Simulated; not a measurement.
Species: Fm57+. Configuration: [Kr] 4d7. Method: non-relativistic Kohn-Sham, PBE, spin-polarised, spherical densities, point nucleus; open shells are filled with parallel spins first (spin-orbit coupling, left out, can overturn this in heavy ions); relativity is left out, which matters for an element this heavy; computed with a radial shooting solver on a logarithmic mesh with Libxc functionals.

Radial electron density D(r) = 4 pi r^2 rho(r):

r (bohr),D(r) (e/bohr),spin D(r)
0.0009127,6.315,-0.0000499
0.00116,9.713,-0.0000767
0.001463,14.54,-0.000115
0.00186,21.71,-0.000171
0.002365,31.72,-0.000250
0.003006,45.11,-0.000353
0.003821,61.98,-0.000477
0.004858,81.59,-0.000598
0.006176,101.8,-0.000631
0.007851,119.0,-0.000290
0.009901,128.8,0.00128
0.01259,129.8,0.00723
0.016,124.3,0.0273
0.02034,122.3,0.0899
0.02586,134.9,0.269
0.03287,162.2,0.721
0.04179,185.6,1.70
0.05312,183.4,3.35
0.067,164.6,5.18
0.08517,161.5,5.79
0.1083,174.2,3.49
0.1376,150.9,0.208
0.175,93.70,2.13
0.2224,73.22,10.2
0.2828,77.68,14.2
0.3595,48.49,8.66
0.4533,13.99,2.47
0.5763,1.488,0.270
0.7326,0.04899,0.00949
0.9314,0.0003804,0.0000812

D(r) has 4 maxima, at r = 0.0114, 0.0464, 0.110, 0.270 bohr, and minima at 0.0191, 0.0774, 0.215 bohr, inside which lie 1.90, 11.56, 29.33 electrons.

The calculation behind this took 0.12 s on one thread (processor not recorded).
